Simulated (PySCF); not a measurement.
Geometry:
```
atom   x (Å)   y (Å)   z (Å)
 Zr1  -1.423   0.021  -1.141
  O2  -1.209  -0.041   1.180
  C3  -1.334  -1.259   1.937
  C4  -1.387  -0.805   3.381
  C5  -2.132   0.520   3.262
  C6  -1.544   1.102   1.991
  H7  -0.487  -1.907   1.683
  H8  -2.263  -1.768   1.631
  H9  -1.889  -1.536   4.030
 H10  -0.370  -0.643   3.774
 H11  -3.212   0.340   3.134
 H12  -1.997   1.183   4.128
 H13  -2.233   1.743   1.426
 H14  -0.618   1.670   2.178
 F15  -1.494   0.036  -3.064
 O16   0.883   0.049  -1.462
 C17   1.641   1.253  -1.678
 C18   3.037   0.768  -2.011
 C19   2.744  -0.520  -2.772
 C20   1.577  -1.097  -1.991
 H21   1.567   1.869  -0.773
 H22   1.187   1.810  -2.514
 H23   3.608   1.504  -2.594
 H24   3.601   0.553  -1.089
 H25   2.435  -0.291  -3.804
 H26   3.598  -1.211  -2.819
 H27   0.876  -1.681  -2.600
 H28   1.903  -1.720  -1.143
 F29  -3.307   0.016  -0.745
 F30  -0.971   1.873  -0.728
 F31  -0.946  -1.841  -0.813
```

[PySCF 2.14.0 with density-fitted response routines: PBE0-D3(BJ)/def2-SVP structure; σ from GIAO-KT2/pcSseg-1 (def2-TZVP on Zr); no solvent model; fast rotation and ring inversion assumed for equivalent nuclei; one computed conformer; scalar relativity only through the core potential]

References, each an isolated molecule treated in the same way: 13C (σref 183.22) and 1H (σref 31.18) vs TMS; H2O for 17O (σref 330.66); 19F (σref 138.57) against CFCl3.

| atoms | nucleus | count | δ (ppm) |
| --- | --- | --- | --- |
| C3/C6/C17/C20 | 13C | 4 | ? |
| H9/H10/H11/H12/H23/H24/H25/H26 | 1H | 8 | 1.84 |
| F30/F31 | 19F | 2 | ? |
| H7/H8/H13/H14/H21/H22/H27/H28 | 1H | 8 | 4.19 |
| O2/O16 | 17O | 2 | 86.4 |
| C4/C5/C18/C19 | 13C | 4 | 29.2 |
| F15/F29 | 19F | 2 | 126.9 |

Q: Complete the table.

A: 
- C3/C6/C17/C20: 73.1 ppm, carbon bonded to C, O, 2 H
- F30/F31: 100.4 ppm, fluorine bonded to Zr

Zr is described by an effective core potential, so it has no shielding of its own here; spin–orbit effects on the atoms bonded to it, which can be large, are absent, and the values of these neighbours are rough. Shifts are as computed, not scaled to solution data. Of 1313 compounds with measured shifts, 239 miss one by over three times the rms of a fit or turn the order of signals round; such compounds aren't used in these exercises. Unscaled 19F shifts against computed CFCl3 carry errors that often reach 10 to 50 ppm. Experimental scales use liquid or dissolved standards, which lie at an offset from isolated H2O (liquid H2O: subtract about 36 ppm).

Cost: the KT2/pcSseg-1 Zr:def2-TZVP NMR shielding run behind this (31 atoms in its input) needed 72 s (wall time) on 2 threads of AMD EPYC 9R45, with a peak memory of 3 GiB. The host was shared with other jobs, which can slow a run.
